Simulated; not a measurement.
Reactions of `CC[CH2][SbH2]`.

Computed with an electronic-structure code on PBE0-D4/def2-TZVP structures; ΔE is electronic, products minus reactants. CCSD(T)/CBS is the MP2 limit (def2-TZVPP, def2-QZVPP) plus CCSD(T) − MP2 in def2-TZVPP, frozen cores. This one scheme is used for every species. Functionals use def2-TZVPP. B3LYP here is the variant with VWN-RPA as its local correlation; programs differ in this. Elements past krypton have def2 core potentials. For I, Sb outer-core shells are correlated without core-valence functions, which leaves a few kJ/mol of doubt a bond. One conformer a species, not always the lowest.

```json
{"reaction": "`CC[CH2][SbH2]` + `C[NH][AlH][NH2]` → `C[N](C)[AlH][NH2]` + `C[CH2][SbH2]`", "ωB97M-V (eV)": "0.30", "CCSD/CBS(def2) (eV)": "0.34", "B3LYP-D4 (eV)": "0.27", "B2PLYP (eV)": "0.30", "CCSD(T)/CBS(def2) (eV)": "0.33"}
{"reaction": "`CC[CH2][SbH2]` + CH₃OH → `CCOC` + `[CH3][SbH2]`", "ωB97M-V (eV)": "0.18", "CCSD/CBS(def2) (eV)": "0.24", "B3LYP-D4 (eV)": "0.16", "B2PLYP (eV)": "0.16", "CCSD(T)/CBS(def2) (eV)": "0.26"}
{"reaction": "`CC[CH2][SbH2]` + `CC=O` → `CCC(C)=O` + `[CH3][SbH2]`", "ωB97M-V (eV)": "-0.39", "CCSD/CBS(def2) (eV)": "-0.35", "B3LYP-D4 (eV)": "-0.37", "B2PLYP (eV)": "-0.37", "CCSD(T)/CBS(def2) (eV)": "-0.35"}
{"reaction": "`CC[CH2][SbH2]` + `CCS` → `CCCSCC` + `[SbH3]`", "ωB97M-V (eV)": "0.11", "CCSD/CBS(def2) (eV)": "0.20", "B3LYP-D4 (eV)": "0.12", "B2PLYP (eV)": "0.17", "CCSD(T)/CBS(def2) (eV)": "0.19"}
{"reaction": "`CC[CH2][SbH2]` + `C=C=N` → `C=C=[N][SbH2]` + `CCC`", "ωB97M-V (eV)": "-0.33", "CCSD/CBS(def2) (eV)": "-0.31", "B3LYP-D4 (eV)": "-0.40", "B2PLYP (eV)": "-0.41", "CCSD(T)/CBS(def2) (eV)": "-0.30"}
{"reaction": "`CC[CH2][SbH2]` + `C=N` → `C=[N][SbH2]` + `CCC`", "ωB97M-V (eV)": "-0.07", "CCSD/CBS(def2) (eV)": "-0.03", "B3LYP-D4 (eV)": "-0.13", "B2PLYP (eV)": "-0.13", "CCSD(T)/CBS(def2) (eV)": "-0.03"}
{"reaction": "`CC[CH2][SbH2]` + H₂ → `C[CH2][SbH2]` + CH₄", "ωB97M-V (eV)": "-0.70", "CCSD/CBS(def2) (eV)": "-0.71", "B3LYP-D4 (eV)": "-0.73", "B2PLYP (eV)": "-0.76", "CCSD(T)/CBS(def2) (eV)": "-0.67"}
{"reaction": "`CC[CH2][SbH2]` + HI → `[SbH2][I]` + `CCC`", "ωB97M-V (eV)": "-1.21", "CCSD/CBS(def2) (eV)": "-1.23", "B3LYP-D4 (eV)": "-1.27", "B2PLYP (eV)": "-1.25", "CCSD(T)/CBS(def2) (eV)": "-1.20"}
{"reaction": "`CC[CH2][SbH2]` + `C[SiH](N)N` → `CN[SiH](C)N` + `C[CH2][SbH2]`", "ωB97M-V (eV)": "0.41", "CCSD/CBS(def2) (eV)": "0.45", "B3LYP-D4 (eV)": "0.37", "B2PLYP (eV)": "0.41", "CCSD(T)/CBS(def2) (eV)": "0.45"}
{"reaction": "`CC[CH2][SbH2]` + `CBCF` → `CB[CH2][SbH2]` + `CCCF`", "ωB97M-V (eV)": "-0.56", "CCSD/CBS(def2) (eV)": "-0.57", "B3LYP-D4 (eV)": "-0.55", "B2PLYP (eV)": "-0.56", "CCSD(T)/CBS(def2) (eV)": "-0.60"}
```

Largest T1 diagnostic: 0.015, for `C=C=[N][SbH2]`.

Wall times of runs on species here (2 to 18 atoms): PBE0-D4/def2-TZVPP single point (26 runs), 0.05 to 7.5 s each on 2 to 4 threads, plus one NVIDIA H100 GPU for one of the runs; wB97M-V/def2-TZVPP single point (26 runs), 0.15 to 17 s each on 2 to 4 threads, plus one NVIDIA H100 GPU for one of the runs; PBE0-D4/def2-TZVP relaxation (26 runs), 0.15 to 78 s each on 2 to 4 threads, plus one NVIDIA H100 GPU for one of the runs; PBE0-D4/def2-TZVP vibrational analysis (22 runs), 0.15 s to 5.2 min each on 2 to 4 threads. They ran on various AMD EPYC, Arm Neoverse and Intel Xeon processors (where recorded). Some hosts and some GPUs were shared with other jobs. The program was a development build.
